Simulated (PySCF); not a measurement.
Steps of a relaxation of Ho(NC)3

Ho(NC)3 (singlet in the valence; each metal's 4f electrons, 10 of them, lie in its core potential, out of spins and levels). PySCF 2.14.0, RKS PBE0, Ho lcecp-1-SVP with ECP56, N def2-SVP, C def2-SVP; non-relativistic Hamiltonian with scalar-relativistic core potentials where named; density fitting; no spin-orbit coupling. Origin of the start: template. Columns: position (Å) and force (eV/Å). Energies are counted from the last step; some of the 5 steps are shown. Forces carry noise of the integration grid, about 0.01 to 0.03 eV/Å.

Run from Python with OMP_NUM_THREADS=2. Where DIIS fails, smearing, a level shift and second-order steps follow.
It took 24 s on 2 threads of Arm Neoverse V2, on a shared host, from the converged density of the start.

```xyz
7
step 0  E = 0.393 eV
Ho    0.0000    0.0000    0.0000     0.00    0.00    0.00
N     2.3204    0.0000    0.0000    -2.42    0.00    0.00
C     3.5004    0.0000    0.0000     0.68    0.00    0.00
N    -1.1602    2.0095    0.0000     1.21   -2.10    0.00
C    -1.7502    3.0314    0.0000    -0.34    0.59    0.00
N    -1.1602   -2.0095    0.0000     1.21    2.10    0.00
C    -1.7502   -3.0314    0.0000    -0.34   -0.59    0.00
```

```xyz
7
step 1  E = 0.130 eV
Ho    0.0000    0.0000    0.0000     0.00    0.00    0.00
N     2.2538    0.0000    0.0000     0.21    0.00    0.00
C     3.4522    0.0000    0.0000    -1.22    0.00    0.00
N    -1.1269    1.9519    0.0000    -0.11    0.18    0.00
C    -1.7261    2.9897    0.0000     0.61   -1.06    0.00
N    -1.1269   -1.9519    0.0000    -0.11   -0.18    0.00
C    -1.7261   -2.9897    0.0000     0.61    1.06    0.00
```

```xyz
7
step 3  E = 0.000 eV
Ho    0.0000    0.0000    0.0000     0.00    0.00    0.00
N     2.1867    0.0000    0.0000    -0.02    0.00    0.00
C     3.3737    0.0000    0.0000    -0.01    0.00    0.00
N    -1.0933    1.8937    0.0000     0.01   -0.02    0.00
C    -1.6869    2.9217    0.0000     0.00   -0.01    0.00
N    -1.0933   -1.8937    0.0000     0.01    0.02    0.00
C    -1.6868   -2.9217    0.0000     0.00    0.01    0.00
```

Question: Where does the relaxation end?

Answer: It converges at step 4 in D3h:
```xyz
7
step 4  E = 0
Ho    0.0000    0.0000    0.0000
N     2.1850    0.0000    0.0000
C     3.3720    0.0000    0.0000
N    -1.0925    1.8922    0.0000
C    -1.6860    2.9202    0.0000
N    -1.0925   -1.8922    0.0000
C    -1.6860   -2.9202    0.0000
```

Question: How did the contacts change?

Answer: 
```
    contact  start (Å)  end (Å)
Ho1–N2 (NC)      2.320    2.185
Ho1–N4 (NC)      2.320    2.185
Ho1–N6 (NC)      2.320    2.185
```


An lcecp potential fixes the number of 4f electrons, so in runs with it no electron can move into or out of that shell.
